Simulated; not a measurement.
Species: Fr54+. Configuration: [Ar] 3d10 4s2 4p3.

Method: scalar-relativistic Kohn-Sham, PBEsol, spin-polarised, spherical densities, finite nucleus; open shells are filled with parallel spins first (spin-orbit coupling, left out, can overturn this in heavy ions); Fermi nuclear charge, rms radius 5.6951 fm; computed with a radial shooting solver on a logarithmic mesh with Libxc functionals.

Energy parts (hartree):
part                       energy
total                 -21977.5404
kinetic                25595.6980
electron-nucleus      -51176.3094
Hartree                 3905.6291
exchange-correlation    -302.5581

Orbitals (lengths in bohr, moments of r in powers of bohr; <r^-3> diverges for s and p1/2; r(max) is where P^2 peaks):
| orbital | occ. | eigenvalue (hartree) | <r^-3> | r(max) |
|---|---|---|---|---|
| 1s up | 1 | -3833.425 | - | 0.008958 |
| 1s down | 1 | -3833.271 | - | 0.008958 |
| 2s up | 1 | -791.3289 | - | 0.05251 |
| 2s down | 1 | -791.2411 | - | 0.05251 |
| 2p up | 3 | -686.5549 | 37700 | 0.04422 |
| 2p down | 3 | -686.4266 | 37700 | 0.04423 |
| 3s up | 1 | -273.2818 | - | 0.1471 |
| 3s down | 1 | -273.1477 | - | 0.1471 |
| 3p up | 3 | -243.4773 | 9324 | 0.1481 |
| 3p down | 3 | -243.3250 | 9327 | 0.1481 |
| 3d up | 5 | -216.4306 | 1093 | 0.1202 |
| 3d down | 5 | -216.2905 | 1094 | 0.1202 |
| 4s up | 1 | -132.5249 | - | 0.3105 |
| 4s down | 1 | -131.8305 | - | 0.3101 |
| 4p up | 3 | -121.3163 | 3237 | 0.3225 |
| 4p down | 0 | -120.6197 | 3242 | 0.3222 |
| 4d up | 0 | -110.5660 | 375.8 | 0.3149 |
| 4d down | 0 | -109.9079 | 377.3 | 0.3143 |
| 5s up | 0 | -77.93500 | - | 0.5454 |
| 5s down | 0 | -77.62330 | - | 0.5461 |

The highest occupied level is 4p up at -3301.2 eV. Summed over all electrons, <r^2> = 1.091 bohr^2, which gives a Langevin (diamagnetic) susceptibility term of -0.864 x 10^-6 cm^3/mol.

Timing: the calculation behind this took 0.19 s of wall time on one thread (processor not recorded).
